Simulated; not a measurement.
Reactions of `[NH2][In]([NH2])[Br]`.

Gas-phase electronic energies from the program, PBE0-D4/def2-TZVP geometries. CCSD(T)/CBS is the MP2 limit (def2-TZVPP, def2-QZVPP) plus CCSD(T) − MP2 in def2-TZVPP, frozen cores. This one scheme is used for every species. DFT in def2-TZVPP. def2 core potentials past Kr. For Br, Ga, In, Sn, Ta outer-core shells are correlated without core-valence functions, which leaves a few kJ/mol of doubt a bond. Scalar relativity is left out up to krypton. Each species was taken in one conformer, which may not be the lowest.

```csv
reaction,ωB97M-V (eV),MP2/CBS(def2) (eV),HF/CBS(def2) (eV),CCSD(T)/CBS(def2) (eV)
`[NH2][In]([NH2])[Br]` + `NB(Br)Br` → `[NH2][In]([Br])[Br]` + `NB(N)Br`,-1.55,-1.43,-1.86,-1.46
`[NH2][In]([NH2])[Br]` + `C[N](C)[AlH][F]` → `C[N](C)[In]([NH2])[NH2]` + `[F][AlH][Br]`,0.82,0.71,0.94,0.72
`[NH2][In]([NH2])[Br]` + `CC(O)(S)S` → `[NH2][In]([SH])[Br]` + `CC(N)(O)S`,-0.96,-0.84,-1.14,-0.88
`[NH2][In]([NH2])[Br]` + `[NH2][Ta](=[O])([OH])[F]` → `[NH2][In]([F])[Br]` + `[NH2][Ta]([NH2])(=[O])[OH]`,0.46,0.45,0.40,0.43
`[NH2][In]([NH2])[Br]` + `O[SiH2][SiH2]Cl` → `[NH2][In]([OH])[Br]` + `N[SiH2][SiH2]Cl`,0.20,0.22,0.23,0.21
`[NH2][In]([NH2])[Br]` + `[OH][Ga]([Cl])[O][SiH3]` → `[NH2][In]([OH])[Br]` + `[NH2][Ga]([Cl])[O][SiH3]`,-0.09,-0.10,-0.08,-0.10
`[NH2][In]([NH2])[Br]` + `N[SiH](O)O` → `[NH2][In]([NH2])[NH2]` + `O[SiH](O)Br`,1.08,1.02,1.29,1.04
`[NH2][In]([NH2])[Br]` + `FCF` → `[NH2][In]([F])[Br]` + `NCF`,-0.71,-0.69,-0.72,-0.68
`[NH2][In]([NH2])[Br]` + `C[CH](C)[GaH2]` → `C[CH](C)[In]([NH2])[NH2]` + `[GaH2][Br]`,0.05,0.04,0.12,0.05
`[NH2][In]([NH2])[Br]` + `[CH3][SnH]([F])[Br]` → `[NH2][In]([Br])[Br]` + `[CH3][SnH]([NH2])[F]`,-0.17,-0.13,-0.25,-0.14
```

Largest T1 diagnostic: 0.020, for `[NH2][Ta](=[O])([OH])[F]`.

Wall-clock times of runs on species here (4 to 17 atoms): PBE0-D4/def2-TZVPP single point (28 runs), 0.45 to 16 s each on 2 to 4 threads, plus one NVIDIA H100 GPU for 2 of the runs; PBE0-D4/def2-TZVP vibrational analysis (24 runs), 7 s to 7.3 min each on 2 to 4 threads, plus one NVIDIA H100 GPU for 4 of the runs. They ran on various AMD EPYC, Arm Neoverse and Intel Xeon processors (where recorded). Some hosts and some GPUs were shared with other jobs. The program was a development build.
